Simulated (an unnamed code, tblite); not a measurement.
Forces on Ag(CO)(SMe) (C2H3AgOS) at its PBE0-D4/def2-SVP geometry. Total charge 0; singlet.

In the def2 sets Ag takes a core potential; there is no spin–orbit coupling. The xTB rows come from tblite.

GFN1-xTB (tblite), largest force 1.42 eV/Å:

```xyz
8
positions Å, forces eV/Å
Ag    0.599   -1.211   -0.570   -0.051   -0.154   -0.180
C     0.254   -2.553   -2.047    0.298    0.908    1.055
O     0.047   -3.291   -2.874   -0.133   -0.394   -0.461
S     1.070    0.271    1.133   -0.361   -0.162   -0.444
C    -0.287    1.493    1.081   -0.104    0.215    0.104
H    -1.268    1.032    1.264    0.319    0.082   -0.084
H    -0.317    2.040    0.129    0.033   -0.221    0.257
H    -0.098    2.220    1.885   -0.002   -0.274   -0.246
```

GFN2-xTB (tblite), largest force 1.07 eV/Å:

```
Ag 0.062 -0.101 -0.038
C 0.209 0.693 0.790
O -0.174 -0.566 -0.648
S -0.123 -0.115 -0.204
C -0.544 0.628 0.102
H 0.410 0.021 -0.051
H 0.132 -0.273 0.281
H 0.028 -0.287 -0.232
```

PBE-D4/def2-TZVP (unnamed code), largest force 1.88 eV/Å:

```
Ag -0.025 -0.143 -0.148
C 0.345 1.227 1.376
O -0.278 -0.965 -1.088
S 0.048 -0.205 -0.141
C -0.214 0.196 -0.005
H 0.079 -0.007 -0.017
H 0.027 -0.062 0.044
H 0.019 -0.042 -0.022
```

Wall time with 8 atoms in the input: PBE-D4/def2-TZVP single point in the unnamed code, 2.1 s on 4 threads, on Arm Neoverse V2. The times give a sense of scale. The hosts were shared, so the times are rough. The unnamed code was a development build.
